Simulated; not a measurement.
Calculated with an electronic-structure code (gas phase, PBE0-D4/def2-TZVP geometries, no zero-point term in ΔE). CBS: MP2 limit from def2 TZ/QZ plus the TZ coupled-cluster correction, frozen cores. This one scheme is used for every species. Functionals use def2-TZVPP. For Ge outer-core shells are correlated without core-valence functions, which leaves a few kJ/mol of doubt a bond. Scalar relativity is left out up to krypton. One conformer a species, not always the lowest.

`[F][GeH]1[CH2][O]1` + `CF` → `F[CH2][GeH]1[CH2][O]1` + H–F  (formal exchange of groups at a Ge–F bond)

(1) Is it downhill or uphill in electronic energy at CCSD(T)/CBS, and by how much? (Best estimate.)

(2) What do these levels give: LDA (SPW92), revPBE-D4, PBE0-D4, CAM-B3LYP-D4, PBE, revPBE, BLYP, HF/def2-SVP, CCSD(T)/def2-SVP, SCS-MP2/def2-TZVPP, CCSD(T)/def2-TZVPP, CCSD/CBS(def2)? (Estimate.)

Largest T1 diagnostic among the species: 0.014.

Results:

(1) The calculation gave: Uphill: ΔE = +73.1 kJ/mol.

(2) The calculation gave: LDA (SPW92) 66.7, revPBE-D4 71.8, PBE0-D4 73.8, CAM-B3LYP-D4 86.9, PBE 76.5, revPBE 79.2, BLYP 89.1, HF/def2-SVP 104.3, CCSD(T)/def2-SVP 91.6, SCS-MP2/def2-TZVPP 84.0, CCSD(T)/def2-TZVPP 77.0, CCSD/CBS(def2) 76.0 kJ/mol.

From BLYP to BHLYP (50 % exact exchange), in def2-TZVPP and without D4, ΔE moves by +3.7 kJ/mol. The D4 term adds −6.0 kJ/mol with B3LYP and −3.4 kJ/mol with PBE0; it sums over pairs of atoms, weighted by their polarisabilities, and B3LYP, whose exchange is more repulsive, gets the larger term. In def2-TZVPP, CCSD(T) changes the Hartree–Fock value by −28.7 kJ/mol (the triples alone add −2.8 kJ/mol) and MP2 changes it by −29.7 kJ/mol.

B3LYP here is the variant with VWN-RPA as its local correlation; programs differ in this.

Wall-clock times of runs on species here (2 to 10 atoms): revPBE-D4/def2-TZVPP single point (4 runs), 0.15 to 2.1 s each; CAM-B3LYP-D4/def2-TZVPP single point (4 runs), 0.2 to 3.3 s each; CCSD(T)/def2-SVP single point (4 runs), 0.15 to 8.5 s each; PBE0-D4/def2-TZVP vibrational analysis (4 runs), 1.2 s to 2.2 min each. They ran on 2 to 4 threads of Arm Neoverse V1 or Arm Neoverse V2 (where recorded). Some hosts were shared with other jobs. The program was a development build.
